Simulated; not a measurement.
Reactions of C$_{3}$H$_{5}$FOSi, SMILES `C#C[SiH](F)OC`.

Gas-phase electronic energies from the program, PBE0-D4/def2-TZVP geometries. CCSD(T)/CBS adds triple-zeta CCSD(T) − MP2 to the extrapolated MP2 energy (def2 sets, frozen cores). This one scheme is used for every species. DFT in def2-TZVPP. For Se outer-core shells are correlated without core-valence functions, which leaves a few kJ/mol of doubt a bond. Scalar relativity is left out up to krypton. One conformer a species, not always the lowest.

```csv
reaction,PBE-D4 (kJ/mol),HF/CBS(def2) (kJ/mol),B2PLYP (kJ/mol),CCSD(T)/CBS(def2) (kJ/mol)
`C#C[SiH](F)OC` + `C[SeH]` → `CO[SiH](F)[Se]C` + `C#C`,-22,-5,-12,-20
`C#C[SiH](F)OC` + HCl → `C#C[SiH](F)Cl` + CH₃OH,8,21,16,16
`C#C[SiH](F)OC` + CH₃OH → `C#C[SiH](OC)OC` + H–F,42,54,47,40
`C#C[SiH](F)OC` + `C[O][Al]([OH])[Cl]` → `C[O][Al]([Cl])[O]C` + `C#C[SiH](O)F`,6,3,5,7
`C#C[SiH](F)OC` → `C#COC` + `F[SiH]`,412,440,434,449
`C#C[SiH](F)OC` + `N=CO` → `C#COC=N` + `CO[SiH2]F`,143,160,155,162
```

Largest T1 diagnostic: 0.015, for `F[SiH]`.

Wall times of runs on species here: PBE0-D4/def2-TZVP vibrational analysis (13 runs), 1.2 s to 3.2 min each. They ran on 2 to 4 threads of various Arm Neoverse and Intel Xeon processors (where recorded). Some shared hosts; development build.
